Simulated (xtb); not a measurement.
CaF, charge +1, singlet, from a rough starting geometry (GFN-xTB shapes and energies of metal compounds can be far from the true ones).

Input for xtb:
```
$ xtb mol.xyz --gfn 2 --chrg 1 --opt vtight --json

# file mol.xyz
2

Ca    -0.51463853    -0.45002148    -0.69234377
F      0.48520439     0.46835445     0.74696370
```

Problem. Give the HOMO-LUMO gap at the level GFN2-xTB in xtb.

Solution. 1.58 eV

Problem. What is the computed total energy at the end of the optimisation (GFN2-xTB)?

Solution. -4.7126 Eh
